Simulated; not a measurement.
Cost and result for the atomization energy of `CC[N]([GeH3])[SiH](C)C` (22 atoms, 21 bonds).

| atom | x (Å) | y (Å) | z (Å) |
| --- | --- | --- | --- |
| C1 | 2.3781 | -0.4282 | -1.3176 |
| C2 | 0.8689 | -0.3843 | -1.4803 |
| N3 | 0.1451 | -0.4452 | -0.2137 |
| Ge4 | 0.1274 | -2.0646 | 0.6541 |
| Si5 | -0.5346 | 1.0224 | 0.3926 |
| C6 | -2.0516 | 1.5405 | -0.5723 |
| C7 | -0.9554 | 0.8371 | 2.2037 |
| H8 | 2.7199 | 0.3980 | -0.6899 |
| H9 | 2.8792 | -0.3587 | -2.2870 |
| H10 | 2.6956 | -1.3621 | -0.8448 |
| H11 | 0.5939 | 0.5406 | -2.0025 |
| H12 | 0.5467 | -1.2015 | -2.1389 |
| H13 | 0.2327 | -3.1461 | -0.4378 |
| H14 | 1.3069 | -2.2286 | 1.6369 |
| H15 | -1.1887 | -2.2091 | 1.4349 |
| H16 | 0.4848 | 2.1067 | 0.2314 |
| H17 | -2.8556 | 0.8092 | -0.4531 |
| H18 | -2.4196 | 2.5121 | -0.2301 |
| H19 | -1.8324 | 1.6262 | -1.6397 |
| H20 | -0.0900 | 0.5203 | 2.7912 |
| H21 | -1.2908 | 1.7995 | 2.5997 |
| H22 | -1.7605 | 0.1158 | 2.3631 |

Total charge 0; spin multiplicity 1. Correlated methods include outer-core shells of Ge, which these sets cover unevenly. Scalar relativity is left out up to krypton. The structure was optimised at the PBE0-D4/def2-TZVP level. It is one conformer, not always the lowest. Program: an electronic-structure code. All runs use 5 threads of an AMD EPYC 7R13 on a shared host and a share of an NVIDIA H100 80 GB. Times are those of one run each, without the atoms' runs, and a repeat can differ threefold. Electronic energies, without spin–orbit coupling; frozen cores. CCSD(T)/CBS adds CCSD(T) − MP2 in def2-TZVPP to the MP2 limit, and its time is that of the two runs behind it. T1 = 0.011. With those shells the extrapolation isn't a true limit. B3LYP takes the VWN-RPA correlation (the form of Gaussian; ORCA's B3LYP/G). HSE06 is the plane-wave form, built on full-range PBE exchange.

CCSD(T)/CBS is a level of theory with its own doubt, some kJ/mol a heavy atom from the limit and from the frozen cores, so smaller differences don't rank the functionals.

```csv
level,functions,wall time,atomization (kcal/mol),difference from CCSD(T)/CBS,per bond
MP2/def2-QZVPP,894,11 s,1887.9,-9.9,-0.5
CCSD(T)/def2-SVP,195,12 s,1801.0,-96.8,-4.6
PBE-D4/def2-TZVPP (with forces),455,13 s,1911.2,13.4,0.6
revPBE-D4/def2-TZVPP,455,14 s,1875.6,-22.2,-1.1
B2PLYP/def2-TZVPP,455,14 s,1873.1,-24.7,-1.2
r2SCANh-D4/def2-TZVPP,455,15 s,1889.0,-8.8,-0.4
HSE06-D4/def2-TZVPP,455,16 s,1895.8,-2.0,-0.1
B3LYP-D4/def2-TZVPP (with forces),455,22 s,1896.4,-1.4,-0.1
PBE0-D4/def2-TZVPP,455,24 s,1895.1,-2.7,-0.1
LDA (SPW92)/def2-TZVPP,455,26 s,2133.5,235.7,11.2
CCSD(T)/def2-TZVPP,455,33 s,1856.5,-41.3,-2.0
CCSD(T)/CBS(def2),–,44 s,1897.8,0.0,0.0
BHLYP-D4/def2-TZVPP,455,56 s,1861.8,-36.0,-1.7
```

In def2-TZVPP, CCSD(T) changes the Hartree–Fock value by +443.0 kcal/mol (the triples alone add +21.8 kcal/mol) and MP2 changes it by +450.1 kcal/mol; breaking electron pairs costs correlation energy, which Hartree–Fock lacks. Leaving LDA and LC-ωPBE aside and taking each functional with its dispersion term where it has one, the values spread over 49.4 kcal/mol, from BHLYP-D4 to PBE-D4. LDA lies +236.0 kcal/mol from PBE without D4, its usual overbinding. At CCSD(T), def2-SVP lies −96.7 kcal/mol from the extrapolated value and def2-TZVPP −41.3 kcal/mol: correlation converges slowly with the basis, and small sets miss more of it in the bonded molecule than in its fragments.

For some Ge, Se and Sn compounds the MP2-based and the directly extrapolated limit differ by 10 to 25 kJ/mol.
